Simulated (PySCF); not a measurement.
Two species compared at the same levels of theory.

First species: C7H11OP.
InChI=1S/C7H11OP/c1-3-9(8)5-4-7(2)6-9/h3,6H,1,4-5H2,2H3/t9-/m0/s1

Second species: C7H11OP.
Z-matrix (Å and degrees, PBE0-D3(BJ)/def2-SVP geometry), rows numbered from 1:
```
C 
C   1  1.5217
C   2  1.5263  1  114.21
P   3  1.8722  2  113.13  1    64.43
C   4  1.8167  3  100.12  2   172.55
C   5  1.3708  4  134.62  3   -94.24
C   6  1.4279  5  106.58  4  -177.04
C   7  1.3635  6  105.74  5    -0.24
O   8  1.3452  7  110.51  6     0.48
H   1  1.1004  2  111.30  3   179.15
H   1  1.1012  2  111.63  3   -60.38
H   1  1.1020  2  110.99  3    59.21
H   2  1.1035  1  109.42  3  -121.43
H   2  1.1048  1  109.79  3   123.29
H   3  1.1038  2  110.21  1   -53.71
H   3  1.1007  2  111.19  1  -172.05
H   4  1.4278  3   97.30  2    76.80
H   6  1.0880  5  125.96  4     3.12
H   7  1.0879  6  127.62  5   179.91
H   8  1.0872  7  133.28  6  -179.50
```

Levels: CAM-B3LYP/def2-SVPD for HOMO energy, LUMO energy, HOMO–LUMO gap and static isotropic polarisability; TDDFT CAM-B3LYP/def2-SVPD for lowest singlet excitation; TDA CAM-B3LYP/def2-SVPD for lowest triplet excitation (Tamm–Dancoff); ΔSCF CAM-B3LYP/def2-SVPD for vertical ionisation energy. Geometries: PBE0-D3(BJ)/def2-SVP. Each species is one conformer at its optimised geometry, gas phase, non-relativistic unless stated; the electronic structure was computed with PySCF and density fitting.

The conformers computed, where there is a choice (atom-mapped SMILES and torsion angles):
- `[CH3:1][CH2:2][CH2:3][PH:4][c:5]1[cH:6][cH:7][cH:8][o:9]1`: C1–C2–C3–P4 64°, C2–C3–P4–C5 173°, C3–P4–C5–C6 -94°

The conformers of `C=C[P@@]1(=O)C=C(C)CC1` aren't listed.

Values for the first species:

| Quantity | Value |
| --- | --- |
| HOMO energy | -8.73 eV |
| LUMO energy | 0.27 eV |
| HOMO–LUMO gap | 9.00 eV |
| Lowest singlet excitation | 5.91 eV |
| Lowest triplet excitation (Tamm–Dancoff) | 4.18 eV |
| Static isotropic polarisability | 107.4 au |
| Vertical ionisation energy | 9.34 eV |

Q: Estimate the same properties for the second species, and the change in each.

A: 
| property | first | second | second less first |
| --- | --- | --- | --- |
| HOMO energy | -8.73 eV | -7.54 eV | +1.19 eV |
| LUMO energy | 0.27 eV | 0.90 eV | +0.63 eV |
| HOMO–LUMO gap | 9.00 eV | 8.44 eV | -0.56 eV |
| lowest singlet excitation | 5.91 eV | 5.53 eV | -0.38 eV |
| lowest triplet excitation (Tamm–Dancoff) | 4.18 eV | 3.80 eV | -0.38 eV |
| static isotropic polarisability | 107.4 au | 112.6 au | +5.2 au |
| vertical ionisation energy | 9.34 eV | 8.18 eV | -1.16 eV |

On the first: The 10 singlets span 5.91 to 7.58 eV, and their oscillator strengths add up to 0.82. The vertical singlet–triplet gap S1 − T1 is 1.73 eV (TDDFT singlet less Tamm–Dancoff triplet; S1: HOMO−1→LUMO, weight 0.79; T1: HOMO−2→LUMO, weight 0.37, beside HOMO→LUMO, weight 0.22).

On the second: S1 lies 2.91 eV below the HOMO–LUMO gap; its leading configuration is HOMO→LUMO, weight 0.94. The vertical singlet–triplet gap S1 − T1 is 1.73 eV (TDDFT singlet less Tamm–Dancoff triplet; S1: HOMO→LUMO, weight 0.94; T1: HOMO→LUMO, weight 0.72).

Time and hardware: of two timed runs behind this (TDDFT CAM-B3LYP/def2-SVPD; inputs of 20 atoms), the shorter needed 2.7 min of wall time and the longer 8.3 min, on one thread of Arm Neoverse V2. The hosts were shared with other jobs.
